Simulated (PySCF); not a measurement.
PySCF input file for Al(H)2(F)(HNMe2) (C2H9AlFN), SMILES CNC.[F][AlH2] (of its parts, which are bonded in the computed structure), neutral, multiplicity 1, B3LYP/def2-TZVP. Geometry optimised at B3LYP-D3(BJ)/def2-SVP. The structure was generated by enumeration; whether it is a known compound was not checked.

```python
import numpy as np
from pyscf import gto, scf, dft, lo
from pyscf.data import radii
from pyscf.prop.polarizability import rks as pol

mol = gto.M(
    atom='''
    Al    1.02974105    0.68172413    0.28036191
    H     2.09967322   -0.13574807    1.13673267
    H     1.34560613    1.18652749   -1.19915949
    F     0.01910746    1.70361456    1.18661252
    C     0.14690626   -1.83635753   -0.97118052
    N    -0.36633464   -0.78628283   -0.07263498
    C    -1.63786292   -0.19225959   -0.53354075
    H    -0.58997405   -2.64344235   -1.11739267
    H     0.38322419   -1.38618725   -1.94578444
    H     1.07061891   -2.25619069   -0.54847718
    H    -0.52033377   -1.19890605    0.85166784
    H    -2.42273807   -0.95704501   -0.65548175
    H    -1.46338582    0.30167895   -1.50043578
    H    -1.95120917    0.57005054    0.19088575
    ''',
    basis='def2-TZVP',
    charge=0,
    spin=0,
    max_memory=1600,
    verbose=4,
)
mf = dft.RKS(mol, xc='b3lyp').density_fit(auxbasis='def2-universal-jkfit')
mf.grids.level = 3
mf.conv_tol = 1e-10
mf.max_cycle = 100
mf.kernel()
mf.analyze()

dm = mf.make_rdm1()
dma, dmb = (dm[0], dm[1]) if dm.ndim == 3 else (dm / 2, dm / 2)
S, Zs, sl = mol.intor('int1e_ovlp'), mol.atom_charges(), mol.aoslice_by_atom()[:, 2:]
def atom_sum(d, blocks=sl):
    return np.array([d[p0:p1].sum() for p0, p1 in blocks])
pop = {'Mulliken': (atom_sum(np.diag(dma @ S)), atom_sum(np.diag(dmb @ S)))}
for name, c in (('lowdin', lo.orth_ao(mol, 'lowdin', pre_orth_ao=None)), ('meta_lowdin', lo.orth_ao(mol, 'meta_lowdin'))):
    c = S @ c
    pop[name] = (atom_sum(np.diag(c.T @ dma @ c)), atom_sum(np.diag(c.T @ dmb @ c)))
orbo = mf.mo_coeff[:, mf.mo_occ > 0]
c = S @ lo.vec_lowdin(lo.iao.iao(mol, orbo), S)
ref = lo.iao.reference_mol(mol).aoslice_by_atom()[:, 2:]
pop['IAO'] = (atom_sum(np.diag(c.T @ dma @ c), ref), atom_sum(np.diag(c.T @ dmb @ c), ref))
for name, (a, b) in pop.items():
    print(name, 'charges', (Zs - a - b).round(4), 'spin', (a - b).round(4))
PS, RS = (dma + dmb) @ S, (dma - dmb) @ S
mayer = np.array([[(PS[a:b, c:d] * PS[c:d, a:b].T + RS[a:b, c:d] * RS[c:d, a:b].T).sum() for c, d in sl] for a, b in sl])
c = S @ lo.orth_ao(mol, 'lowdin', pre_orth_ao=None)
wa, wb = c.T @ dma @ c, c.T @ dmb @ c
wiberg = np.array([[2 * (wa[a:b, e:f]**2 + wb[a:b, e:f]**2).sum() for e, f in sl] for a, b in sl])
for i in range(mol.natm):
    for j in range(i):
        if max(mayer[i, j], wiberg[i, j]) > 0.1:
            print(f'bond order {mol.atom_symbol(j)}{j + 1}-{mol.atom_symbol(i)}{i + 1}: Mayer {mayer[i, j]:.3f}, Wiberg (Lowdin) {wiberg[i, j]:.3f}')
# multipoles about the centre of nuclear charge
Zn = np.array([gto.charge(mol.atom_pure_symbol(i)) for i in range(mol.natm)])
O = Zn @ mol.atom_coords() / Zn.sum()
R = mol.atom_coords() - O
with mol.with_common_orig(O):
    r, rr = mol.intor('int1e_r'), mol.intor('int1e_rr').reshape(3, 3, mol.nao, mol.nao)
dip = (Zs @ R - np.einsum('xij,ij->x', r, dma + dmb)) * 2.541746473
q2 = np.einsum('a,ax,ay->xy', Zs, R, R) - np.einsum('xyij,ij->xy', rr, dma + dmb)
quad = (1.5 * q2 - 0.5 * np.trace(q2) * np.eye(3)) * 1.3450342
print('dipole / D', dip.round(4), 'traceless quadrupole (Buckingham) / D A', quad.round(4))
# charges fitted to the electrostatic potential on shells of 1.4 to 2.0 van der Waals radii
rv = radii.VDW[Zn]
leb = dft.LebedevGrid.MakeAngularGrid(50)[:, :3]
pts = np.vstack([p for s in (1.4, 1.6, 1.8, 2.0) for i in range(mol.natm) for p in [mol.atom_coord(i) + s * rv[i] * leb]
                 for p in [p[(np.linalg.norm(p[:, None] - mol.atom_coords(), axis=2) >= s * rv - 1e-6).all(1)]]])
A = 1 / np.linalg.norm(pts[:, None] - mol.atom_coords(), axis=2)
V = A @ Zs - np.hstack([np.einsum('gij,ij->g', mol.intor('int1e_grids', grids=p), dma + dmb) for p in np.array_split(pts, 40)])
n = mol.natm
esp = np.linalg.solve(np.block([[A.T @ A, np.ones((n, 1))], [np.ones((1, n)), np.zeros((1, 1))]]), np.r_[A.T @ V, mol.charge])[:n]
print('ESP charges', esp.round(4))
p = pol.Polarizability(mf)
p.max_cycle_cphf = 60
try:
    alpha = p.polarizability()
except RuntimeError as err:
    print('polarisability failed:', err)
```

Program output:

```
[...]
MO #167 energy= 3.40585249596641   occ= 0
MO #168 energy= 3.49766601775392   occ= 0
MO #169 energy= 3.52595240428831   occ= 0
MO #170 energy= 3.52694603965458   occ= 0
MO #171 energy= 3.59892136317199   occ= 0
MO #172 energy= 3.62918140660613   occ= 0
MO #173 energy= 3.64704534381374   occ= 0
MO #174 energy= 3.6692219582708    occ= 0
MO #175 energy= 3.97014995146414   occ= 0
MO #176 energy= 3.99488321957525   occ= 0
MO #177 energy= 4.04728443326744   occ= 0
MO #178 energy= 4.10526582084713   occ= 0
MO #179 energy= 4.11418504099758   occ= 0
MO #180 energy= 4.12955010716735   occ= 0
MO #181 energy= 4.1939032857026    occ= 0
MO #182 energy= 4.33414878797605   occ= 0
MO #183 energy= 4.35804567337618   occ= 0
MO #184 energy= 4.45698907701184   occ= 0
MO #185 energy= 4.69074748586197   occ= 0
MO #186 energy= 4.80572573633393   occ= 0
MO #187 energy= 4.9395957886833    occ= 0
MO #188 energy= 5.01273472163809   occ= 0
MO #189 energy= 5.08288857846846   occ= 0
MO #190 energy= 5.13108181505381   occ= 0
MO #191 energy= 5.17600628617835   occ= 0
MO #192 energy= 5.2054220790533    occ= 0
MO #193 energy= 5.40831488601909   occ= 0
MO #194 energy= 5.43999314732102   occ= 0
MO #195 energy= 5.71079105750461   occ= 0
MO #196 energy= 6.91354432283884   occ= 0
MO #197 energy= 6.93058466779903   occ= 0
MO #198 energy= 6.93244717981988   occ= 0
MO #199 energy= 6.93359189502444   occ= 0
MO #200 energy= 6.93382830495333   occ= 0
MO #201 energy= 6.9349016401822    occ= 0
MO #202 energy= 6.94465020705515   occ= 0
MO #203 energy= 7.94847926037066   occ= 0
MO #204 energy= 8.3650598956431    occ= 0
MO #205 energy= 8.39941184247971   occ= 0
MO #206 energy= 8.5718209764496    occ= 0
MO #207 energy= 8.58031168718155   occ= 0
MO #208 energy= 8.71839005190053   occ= 0
MO #209 energy= 9.32515764197166   occ= 0
MO #210 energy= 9.49039216910106   occ= 0
MO #211 energy= 9.62939043158735   occ= 0
MO #212 energy= 22.2649206041427   occ= 0
MO #213 energy= 22.2816459925394   occ= 0
MO #214 energy= 32.1439500757552   occ= 0
MO #215 energy= 56.8540799687503   occ= 0
 ** Mulliken pop on meta-lowdin orthogonal AOs  **
 ** Mulliken pop  **
pop of  0 Al 1s           1.99998
pop of  0 Al 2s           1.99952
pop of  0 Al 3s           0.85722
pop of  0 Al 4s           0.00423
pop of  0 Al 5s           0.00016
pop of  0 Al 2px          1.99980
pop of  0 Al 2py          1.99979
pop of  0 Al 2pz          1.99982
pop of  0 Al 3px          0.42135
pop of  0 Al 3py          0.36229
pop of  0 Al 3pz          0.61309
pop of  0 Al 4px          0.00723
pop of  0 Al 4py          0.00628
pop of  0 Al 4pz          0.00724
pop of  0 Al 5px          0.00037
pop of  0 Al 5py          0.00030
pop of  0 Al 5pz          0.00030
pop of  0 Al 6px          0.00033
pop of  0 Al 6py          0.00032
pop of  0 Al 6pz          0.00035
pop of  0 Al 3dxy         0.00969
pop of  0 Al 3dyz         0.00483
pop of  0 Al 3dz^2        0.01127
pop of  0 Al 3dxz         0.00520
pop of  0 Al 3dx2-y2      0.00536
pop of  0 Al 4dxy         0.00146
pop of  0 Al 4dyz         0.00183
pop of  0 Al 4dz^2        0.00053
pop of  0 Al 4dxz         0.00146
pop of  0 Al 4dx2-y2      0.00096
pop of  0 Al 4f-3         0.00039
pop of  0 Al 4f-2         0.00068
pop of  0 Al 4f-1         0.00030
pop of  0 Al 4f+0         0.00037
pop of  0 Al 4f+1         0.00045
pop of  0 Al 4f+2         0.00043
pop of  0 Al 4f+3         0.00024
pop of  1 H 1s            1.19517
pop of  1 H 2s            0.00089
pop of  1 H 3s            0.00134
pop of  1 H 2px           0.00140
pop of  1 H 2py           0.00061
pop of  1 H 2pz           0.00107
pop of  2 H 1s            1.19562
pop of  2 H 2s            0.00092
pop of  2 H 3s            0.00132
pop of  2 H 2px           0.00017
pop of  2 H 2py           0.00052
pop of  2 H 2pz           0.00241
pop of  3 F 1s            1.99996
pop of  3 F 2s            1.84275
pop of  3 F 3s            0.00132
pop of  3 F 4s            0.00027
pop of  3 F 5s            0.00003
pop of  3 F 2px           1.90007
pop of  3 F 2py           1.90840
pop of  3 F 2pz           1.91522
pop of  3 F 3px           0.00255
pop of  3 F 3py           0.00244
pop of  3 F 3pz           0.00311
pop of  3 F 4px           0.00032
pop of  3 F 4py           0.00032
pop of  3 F 4pz           0.00027
pop of  3 F 3dxy          0.00134
pop of  3 F 3dyz          0.00125
pop of  3 F 3dz^2         0.00066
pop of  3 F 3dxz          0.00110
pop of  3 F 3dx2-y2       0.00078
pop of  3 F 4dxy          0.00026
pop of  3 F 4dyz          0.00023
pop of  3 F 4dz^2         0.00011
pop of  3 F 4dxz          0.00020
pop of  3 F 4dx2-y2       0.00012
pop of  3 F 4f-3          0.00002
pop of  3 F 4f-2          0.00004
pop of  3 F 4f-1          0.00001
pop of  3 F 4f+0          0.00002
pop of  3 F 4f+1          0.00001
pop of  3 F 4f+2          0.00001
pop of  3 F 4f+3          0.00002
pop of  4 C 1s            1.99989
pop of  4 C 2s            1.03082
pop of  4 C 3s            0.00211
pop of  4 C 4s            0.00073
pop of  4 C 5s            0.00004
pop of  4 C 2px           1.11324
pop of  4 C 2py           1.00764
pop of  4 C 2pz           1.05372
pop of  4 C 3px           0.00251
pop of  4 C 3py           0.00300
pop of  4 C 3pz           0.00288
pop of  4 C 4px           0.00033
pop of  4 C 4py           0.00043
pop of  4 C 4pz           0.00030
pop of  4 C 3dxy          0.00155
pop of  4 C 3dyz          0.00183
pop of  4 C 3dz^2         0.00089
pop of  4 C 3dxz          0.00147
pop of  4 C 3dx2-y2       0.00111
pop of  4 C 4dxy          0.00029
pop of  4 C 4dyz          0.00013
pop of  4 C 4dz^2         0.00025
pop of  4 C 4dxz          0.00012
pop of  4 C 4dx2-y2       0.00011
pop of  4 C 4f-3          0.00033
pop of  4 C 4f-2          0.00054
pop of  4 C 4f-1          0.00057
pop of  4 C 4f+0          0.00025
pop of  4 C 4f+1          0.00009
pop of  4 C 4f+2          0.00005
pop of  4 C 4f+3          0.00028
pop of  5 N 1s            1.99992
pop of  5 N 2s            1.29313
pop of  5 N 3s            0.00171
pop of  5 N 4s            0.00127
pop of  5 N 5s            0.00013
pop of  5 N 2px           1.34575
pop of  5 N 2py           1.37101
pop of  5 N 2pz           1.21100
pop of  5 N 3px           0.00248
pop of  5 N 3py           0.00217
pop of  5 N 3pz           0.00115
pop of  5 N 4px           0.00029
pop of  5 N 4py           0.00041
pop of  5 N 4pz           0.00035
pop of  5 N 3dxy          0.00051
pop of  5 N 3dyz          0.00149
pop of  5 N 3dz^2         0.00075
pop of  5 N 3dxz          0.00065
pop of  5 N 3dx2-y2       0.00096
pop of  5 N 4dxy          0.00013
pop of  5 N 4dyz          0.00008
pop of  5 N 4dz^2         0.00010
pop of  5 N 4dxz          0.00006
pop of  5 N 4dx2-y2       0.00009
pop of  5 N 4f-3          0.00016
pop of  5 N 4f-2          0.00023
pop of  5 N 4f-1          0.00038
pop of  5 N 4f+0          0.00022
pop of  5 N 4f+1          0.00002
pop of  5 N 4f+2          0.00002
pop of  5 N 4f+3          0.00009
pop of  6 C 1s            1.99989
pop of  6 C 2s            1.03307
pop of  6 C 3s            0.00202
pop of  6 C 4s            0.00081
pop of  6 C 5s            0.00005
pop of  6 C 2px           0.93652
pop of  6 C 2py           1.10226
pop of  6 C 2pz           1.13551
pop of  6 C 3px           0.00347
pop of  6 C 3py           0.00270
pop of  6 C 3pz           0.00239
pop of  6 C 4px           0.00049
pop of  6 C 4py           0.00046
pop of  6 C 4pz           0.00024
pop of  6 C 3dxy          0.00190
pop of  6 C 3dyz          0.00155
pop of  6 C 3dz^2         0.00126
pop of  6 C 3dxz          0.00079
pop of  6 C 3dx2-y2       0.00131
pop of  6 C 4dxy          0.00024
pop of  6 C 4dyz          0.00028
pop of  6 C 4dz^2         0.00017
pop of  6 C 4dxz          0.00012
pop of  6 C 4dx2-y2       0.00013
pop of  6 C 4f-3          0.00039
pop of  6 C 4f-2          0.00042
pop of  6 C 4f-1          0.00083
pop of  6 C 4f+0          0.00017
pop of  6 C 4f+1          0.00005
pop of  6 C 4f+2          0.00004
pop of  6 C 4f+3          0.00020
pop of  7 H 1s            0.88170
pop of  7 H 2s            0.00414
pop of  7 H 3s            0.00264
pop of  7 H 2px           0.00035
pop of  7 H 2py           0.00047
pop of  7 H 2pz           0.00009
pop of  8 H 1s            0.86049
pop of  8 H 2s            0.00420
pop of  8 H 3s            0.00289
pop of  8 H 2px           0.00010
pop of  8 H 2py           0.00013
pop of  8 H 2pz           0.00066
pop of  9 H 1s            0.85831
pop of  9 H 2s            0.00437
pop of  9 H 3s            0.00286
pop of  9 H 2px           0.00059
pop of  9 H 2py           0.00019
pop of  9 H 2pz           0.00012
pop of  10 H 1s           0.74488
pop of  10 H 2s           0.00458
pop of  10 H 3s           0.00412
pop of  10 H 2px          0.00045
pop of  10 H 2py          0.00048
pop of  10 H 2pz          0.00080
pop of  11 H 1s           0.88427
pop of  11 H 2s           0.00407
pop of  11 H 3s           0.00260
pop of  11 H 2px          0.00050
pop of  11 H 2py          0.00036
pop of  11 H 2pz          0.00005
pop of  12 H 1s           0.86304
pop of  12 H 2s           0.00406
pop of  12 H 3s           0.00283
pop of  12 H 2px          0.00003
pop of  12 H 2py          0.00024
pop of  12 H 2pz          0.00060
pop of  13 H 1s           0.84460
pop of  13 H 2s           0.00502
pop of  13 H 3s           0.00320
pop of  13 H 2px          0.00015
pop of  13 H 2py          0.00050
pop of  13 H 2pz          0.00033
 [note: PySCF takes these on meta-Lowdin orbitals]
 ** Mulliken atomic charges  **
charge of    0Al =      0.67460
charge of    1H =     -0.20048
charge of    2H =     -0.20096
charge of    3F =     -0.58322
charge of    4C =     -0.22747
charge of    5N =     -0.23673
charge of    6C =     -0.22971
charge of    7H =      0.11061
charge of    8H =      0.13153
charge of    9H =      0.13357
charge of   10H =      0.24469
charge of   11H =      0.10815
charge of   12H =      0.12920
charge of   13H =      0.14622
Dipole moment(X, Y, Z, Debye): -2.88771, -4.48672, -1.71839
Mulliken charges [ 0.438  -0.1779 -0.1827 -0.421  -0.291  -0.1661 -0.2943  0.1268  0.1501
  0.1552  0.2229  0.1217  0.1436  0.1746] spin [0. 0. 0. 0. 0. 0. 0. 0. 0. 0. 0. 0. 0. 0.]
lowdin charges [-0.1163 -0.1322 -0.1307 -0.0879 -0.2933  0.0837 -0.2871  0.1135  0.1308
  0.1315  0.2082  0.1116  0.1309  0.1372] spin [0. 0. 0. 0. 0. 0. 0. 0. 0. 0. 0. 0. 0. 0.]
meta_lowdin charges [ 0.6746 -0.2005 -0.201  -0.5832 -0.2275 -0.2367 -0.2297  0.1106  0.1315
  0.1336  0.2447  0.1081  0.1292  0.1462] spin [0. 0. 0. 0. 0. 0. 0. 0. 0. 0. 0. 0. 0. 0.]
IAO charges [ 0.8635 -0.2615 -0.2628 -0.6128 -0.3013 -0.3347 -0.3038  0.1399  0.1612
  0.1634  0.2772  0.1375  0.1583  0.176 ] spin [0. 0. 0. 0. 0. 0. 0. 0. 0. 0. 0. 0. 0. 0.]
bond order Al1-H2: Mayer 0.926, Wiberg (Lowdin) 0.929
bond order Al1-H3: Mayer 0.922, Wiberg (Lowdin) 0.926
bond order Al1-F4: Mayer 0.949, Wiberg (Lowdin) 1.587
bond order Al1-C5: Mayer 0.014, Wiberg (Lowdin) 0.134
bond order Al1-N6: Mayer 0.533, Wiberg (Lowdin) 0.692
bond order C5-N6: Mayer 0.945, Wiberg (Lowdin) 1.278
bond order Al1-C7: Mayer 0.012, Wiberg (Lowdin) 0.132
bond order C5-C7: Mayer -0.007, Wiberg (Lowdin) 0.159
bond order N6-C7: Mayer 0.943, Wiberg (Lowdin) 1.268
bond order C5-H8: Mayer 0.964, Wiberg (Lowdin) 0.921
bond order C5-H9: Mayer 0.965, Wiberg (Lowdin) 0.909
bond order C5-H10: Mayer 0.961, Wiberg (Lowdin) 0.907
bond order N6-H11: Mayer 0.902, Wiberg (Lowdin) 0.824
bond order C7-H12: Mayer 0.962, Wiberg (Lowdin) 0.921
bond order C7-H13: Mayer 0.966, Wiberg (Lowdin) 0.907
bond order C7-H14: Mayer 0.953, Wiberg (Lowdin) 0.902
dipole / D [-2.8877 -4.4867 -1.7184] traceless quadrupole (Buckingham) / D A [[ 0.619   1.5067 -0.18  ]
 [ 1.5067  1.2707 -1.525 ]
 [-0.18   -1.525  -1.8897]]
ESP charges [ 0.7915 -0.3278 -0.3038 -0.4639 -0.4557 -0.112  -0.3557  0.1685  0.1767
  0.1538  0.2843  0.1318  0.1602  0.152 ]
Isotropic polarizability 60.225989384
Polarizability anisotropy 4.73573964866
```

The calculation finished and met its thresholds. The polarizabilities are in bohr³. The anisotropy that PySCF prints uses only the diagonal elements of the tensor in the input frame; the off-diagonal elements (xy 1.28, xz 2.69, yz 1.84 bohr³) are left out, so the full, rotation-invariant anisotropy is larger.
